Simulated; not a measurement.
Coupled-cluster diagnostics for Cu(SMe2)(N(SiH3)2) (C2H12CuNSSi2).

Geometry of the singlet (r2SCAN-D4/def2-SVP):

```xyz
19

Cu    0.4646    0.3528    0.0895
S    -0.1008    0.7117    2.1356
C    -0.3189   -0.9584    2.8308
C    -1.8415    1.2410    2.0366
H    -0.9662   -1.5668    2.1838
H    -0.7409   -0.8813    3.8439
H     0.6791   -1.4139    2.8837
H    -2.4267    0.5387    1.4266
H    -2.2593    1.3187    3.0514
H    -1.8460    2.2314    1.5620
N     0.8915   -0.0125   -1.6527
Si   -0.1461   -1.1637   -2.3992
Si    2.2035    0.8474   -2.3629
H    -0.9751   -0.6102   -3.5267
H    -1.1241   -1.6986   -1.3864
H     0.5765   -2.3563   -2.9634
H     3.2571   -0.0525   -2.9486
H     2.8824    1.6987   -1.3293
H     1.7910    1.7739   -3.4747
```

Correlated methods freeze 27 core orbitals.

Q: Estimate the CCSD(T) correlation energy, the shares of MP2 and (T), T1 and the reference's ⟨S²⟩ for: charge 0, singlet, own geometry in def2-SVP; and the rough time on 4 threads of Arm Neoverse V1 on a shared host.

A: 
| state | basis | correlation (eV) | MP2 share (%) | (T) share (%) | T1 | ⟨S²⟩ (pure) | wall time |
| --- | --- | --- | --- | --- | --- | --- | --- |
| charge 0, singlet, own geometry | def2-SVP | -33.485 | 92.7 | 3.5 | 0.019 | 0.00 (0.00) | 1.8 min |
Customary marks for T1 are 0.02 (closed shells), 0.045 (open shells) and about 0.05 (3d metals). T1 stays under 0.02 throughout.
